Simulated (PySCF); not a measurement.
C2H9ClOSi2, SMILES CO[Si@H](Cl)[SiH2]C. Atoms are numbered in the order given.

```xyz
15

C      2.9667    -0.1815    -0.8064
O      1.7468    -0.7167    -0.3273
Si     0.2657    -0.0094    -0.5559
Cl     0.2281     1.8698     0.3783
Si    -1.3657    -1.3088     0.4967
C     -2.9797    -0.3398     0.5524
H      3.1975     0.7819    -0.3186
H      3.7720    -0.8945    -0.5758
H      2.9403    -0.0237    -1.9006
H      0.0558     0.2784    -2.0101
H     -0.8669    -1.5984     1.8769
H     -1.5357    -2.6079    -0.2278
H     -3.3692    -0.1568    -0.4614
H     -3.7498    -0.8848     1.1206
H     -2.8171     0.6359     1.0365
```
Charge 0, spin multiplicity 1.

Geometry: r2SCAN-D4/def2-SVP. The structure was generated by enumeration; whether it is a known compound was not checked. One conformer was computed; it need not be the lowest.

All values below come from PBE/def2-TZVP in PySCF.

ESP charges are fitted to the potential on shells at 1.4 to 2.0 van der Waals radii. Atomic charges (e):

```csv
atom,ESP fit,Mulliken,Löwdin,meta-Löwdin,IAO
C1,-0.23,-0.22,-0.37,-0.14,-0.22
O2,-0.23,-0.29,0.07,-0.57,-0.60
Si3,0.17,0.40,-0.22,[?],0.83
Cl4,-0.15,-0.25,0.19,[?],-0.34
Si5,0.38,0.10,0.15,[?],0.44
C6,-0.64,-0.47,-0.47,-0.58,-0.71
H7,0.12,0.13,0.11,0.11,0.14
H8,0.13,0.13,0.11,0.13,0.16
H9,0.12,0.11,0.11,0.11,0.13
H10,-0.02,-0.04,-0.04,[?],-0.14
H11,-0.08,-0.01,-0.01,[?],-0.09
H12,-0.09,-0.02,-0.02,[?],-0.10
H13,0.18,0.14,0.13,0.13,0.16
H14,0.18,0.14,0.13,0.14,0.17
H15,0.17,0.15,0.14,0.14,0.17
```

Task: What belongs in the gaps? (An estimate is asked for; the answer gives what the named calculation found.)

Result: 
- Si3, meta-Löwdin: 0.75
- Cl4, meta-Löwdin: -0.32
- Si5, meta-Löwdin: 0.34
- H10, meta-Löwdin: -0.11
- H11, meta-Löwdin: -0.07
- H12, meta-Löwdin: -0.07

Task: Give the Mayer and Wiberg (Löwdin basis) orders of the bonds. (An estimate is asked for; the answer gives what the named calculation found.)

Result: 
```csv
bond,Mayer,Wiberg
C1–O2,0.97,1.51
O2–Si3,1.24,1.60
Si3–Cl4,1.10,1.75
Si3–Si5,0.93,1.06
Si5–C6,1.01,1.27
C1–H7,0.96,0.94
C1–H8,0.96,0.94
C1–H9,0.96,0.94
Si3–H10,0.89,0.91
Si5–H11,0.93,0.91
Si5–H12,0.93,0.92
C6–H13,0.95,0.90
C6–H14,0.94,0.90
C6–H15,0.94,0.90
```
